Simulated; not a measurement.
Reactions of C$_{2}$H$_{7}$FOSi (`OCC(F)[SiH3]`).

Calculated with an electronic-structure code (gas phase, PBE0-D4/def2-TZVP geometries, no zero-point term in ΔE). CCSD(T)/CBS adds triple-zeta CCSD(T) − MP2 to the extrapolated MP2 energy (def2 sets, frozen cores). This one scheme is used for every species. Functionals use def2-TZVPP. Triplets are unrestricted, without spin–orbit coupling. One conformer a species, not always the lowest.

| reaction | r2SCAN-D4 (kJ/mol) | ωB97M-V (kJ/mol) | CCSD/CBS(def2) (kJ/mol) | HF/CBS(def2) (kJ/mol) | CCSD(T)/CBS(def2) (kJ/mol) |
| --- | --- | --- | --- | --- | --- |
| `OCC(F)[SiH3]` + `C[SiH2]Cl` → `OCC[SiH2]Cl` + `FC[SiH3]` | 30 | 29 | 26 | 24 | 26 |
| `OCC(F)[SiH3]` → `[CH2]` (triplet) + `OC(F)[SiH3]` | 396 | 423 | 410 | 272 | 421 |
| `OCC(F)[SiH3]` → `FCOC[SiH3]` | 13 | 16 | 19 | 10 | 19 |
| `OCC(F)[SiH3]` → `C[SiH2]C(O)F` | -66 | -63 | -61 | -58 | -61 |
| `OCC(F)[SiH3]` + HCl → `FC([SiH3])CCl` + H₂O | -13 | -12 | -18 | -8 | -19 |
| `OCC(F)[SiH3]` → `CO[SiH2]CF` | -104 | -104 | -108 | -124 | -105 |
| `OCC(F)[SiH3]` + `C=N` → `C=NCO` + `FC[SiH3]` | 15 | 19 | 18 | 8 | 18 |
| `OCC(F)[SiH3]` + CH₄ → `CC([SiH3])CO` + H–F | -25 | -30 | -43 | -18 | -45 |
| `OCC(F)[SiH3]` → `CC[SiH](O)F` | -420 | -418 | -432 | -433 | -429 |
| `OCC(F)[SiH3]` + `C#N` → `N#CC(F)CO` + SiH₄ | -2 | 3 | 5 | -10 | 5 |

Largest T1 diagnostic: 0.014, for `C#N`.

Wall-clock times of runs on species here (2 to 15 atoms): PBE0-D4/def2-TZVPP single point (21 runs), 0.15 to 5 s each; CCSD(T)/def2-TZVPP single point (21 runs), 0.25 s to 15 min each. They ran on 2 to 4 threads of various AMD EPYC and Arm Neoverse processors (where recorded). Some hosts were shared with other jobs. The program was a development build.
